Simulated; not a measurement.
All-electron atom: Cf II in [Rn] 5f10 7s0.5 6f0.5 (fractional occupations, a model configuration). Calculated with a radial shooting solver on a logarithmic mesh with Libxc functionals: Dirac Kohn-Sham, PBEsol, spin-unpolarised, spherical densities, finite nucleus; open shells fill j = l - 1/2 first; Fermi nuclear charge, rms radius 5.84 fm (estimated from 0.836 A^(1/3) + 0.57 fm).

Unscreened Slater integrals over Kohn-Sham orbitals (cm^-1). Large and small components are both included. Empty in this configuration: 6f7/2.

| integral | value |
|---|---|
| F0(6f5/2,6f5/2) | 19138 |
| F2(6f5/2,6f5/2) | 10806 |
| F4(6f5/2,6f5/2) | 7269.3 |
| F0(6f5/2,7s1/2) | 23645 |
| G3(6f5/2,7s1/2) | 1368.8 |
| F0(6f5/2,5f7/2) | 23902 |
| F2(6f5/2,5f7/2) | 887.41 |
| F4(6f5/2,5f7/2) | 177.70 |
| G2(6f5/2,5f7/2) | 124.06 |
| G4(6f5/2,5f7/2) | 89.986 |
| G6(6f5/2,5f7/2) | 68.168 |
| F0(6f5/2,5f5/2) | 23907 |
| F2(6f5/2,5f5/2) | 828.52 |
| F4(6f5/2,5f5/2) | 163.00 |
| G0(6f5/2,5f5/2) | 129.20 |
| G2(6f5/2,5f5/2) | 119.76 |
| G4(6f5/2,5f5/2) | 86.570 |
| F0(6f5/2,6f7/2) | 19114 |
| F2(6f5/2,6f7/2) | 10802 |
| F4(6f5/2,6f7/2) | 7270.0 |
| G2(6f5/2,6f7/2) | 10802 |
| G4(6f5/2,6f7/2) | 7269.9 |
| G6(6f5/2,6f7/2) | 5401.9 |
| F0(7s1/2,7s1/2) | 57196 |
| F0(7s1/2,5f7/2) | 72066 |
| G3(7s1/2,5f7/2) | 4719.0 |
| F0(7s1/2,5f5/2) | 72317 |
| G3(7s1/2,5f5/2) | 4339.0 |
| F0(7s1/2,6f7/2) | 23566 |
| G3(7s1/2,6f7/2) | 1314.0 |
| F0(5f7/2,5f7/2) | 165860 |
| F2(5f7/2,5f7/2) | 80474 |
| F4(5f7/2,5f7/2) | 51999 |
| F6(5f7/2,5f7/2) | 37996 |
| F0(5f7/2,5f5/2) | 168840 |
| F2(5f7/2,5f5/2) | 82088 |
| F4(5f7/2,5f5/2) | 53104 |
| G2(5f7/2,5f5/2) | 81961 |
| G4(5f7/2,5f5/2) | 53039 |
| G6(5f7/2,5f5/2) | 38782 |
| F0(5f7/2,6f7/2) | 23849 |
| F2(5f7/2,6f7/2) | 900.98 |
| F4(5f7/2,6f7/2) | 192.92 |
| F6(5f7/2,6f7/2) | 103.38 |
| G0(5f7/2,6f7/2) | 164.74 |
| G2(5f7/2,6f7/2) | 150.36 |
| G4(5f7/2,6f7/2) | 107.98 |
| G6(5f7/2,6f7/2) | 81.575 |
| F0(5f5/2,5f5/2) | 171950 |
| F2(5f5/2,5f5/2) | 83861 |
| F4(5f5/2,5f5/2) | 54335 |
| F0(5f5/2,6f7/2) | 23855 |
| F2(5f5/2,6f7/2) | 844.04 |
| F4(5f5/2,6f7/2) | 179.41 |
| G2(5f5/2,6f7/2) | 147.66 |
| G4(5f5/2,6f7/2) | 105.48 |
| G6(5f5/2,6f7/2) | 79.647 |
| F0(6f7/2,6f7/2) | 19090 |
| F2(6f7/2,6f7/2) | 10799 |
| F4(6f7/2,6f7/2) | 7270.9 |
| F6(6f7/2,6f7/2) | 5403.7 |

Timing: the calculation behind this took 0.31 s of wall time on one thread (processor not recorded).
